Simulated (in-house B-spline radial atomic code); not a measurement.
# Ionising Ra II (Ra+) with different functionals

Computed with an all-electron radial atomic-structure program (B-spline basis): scalar-relativistic (spin-free X2C) Hamiltonian, Fermi nucleus of rms radius 5.7211 fm, spin-polarised at highest spin, spherical fractional occupations for the functionals, and exact exchange of hybrids averaged over the configuration. The ionisation energy is the difference of two self-consistent energies, [Rn] 7s1 → [Xe] 4f14 5d10 6s2 6p6, without Breit or QED terms; ε is the level of the shell that loses the electron (its least bound occupied spin orbital). There is no spin-orbit coupling in this Hamiltonian.

```csv
method,rung,ΔSCF (eV),-ε(7s) (eV)
PBE0,global hybrid,10.13,8.45
B3LYP,global hybrid,10.31,8.41
TPSSh,global hybrid,9.93,8.00
BHandHLYP,global hybrid,10.06,8.86
r2SCAN0,global hybrid,9.98,8.55
B97-1,global hybrid,9.91,8.12
HSE06,range-separated hybrid,10.16,8.16
wB97X,range-separated hybrid,9.79,9.76
CAM-B3LYP,range-separated hybrid,10.22,9.32
LC-wPBE,range-separated hybrid,9.91,10.05
```

(1) Among the functionals, which spreads more, the ΔSCF values or the orbital energies?

(2) How do they compare with the NIST value?

Results:

(1) The orbital energies: ΔSCF values span about 0.52 eV and the orbital energies 2.05 eV.

(2) NIST lists 10.147 eV (measured, ground level to ground level). Errors run from -0.36 to +0.16 eV; HSE06 is closest (+0.01 eV), but part of that can be cancellation, since the calculations leave out Breit-QED terms.

Run times: 10 timed runs behind this needed 1.3 to 11 s of wall time each (median 1.7 s), on one thread (processor not recorded).
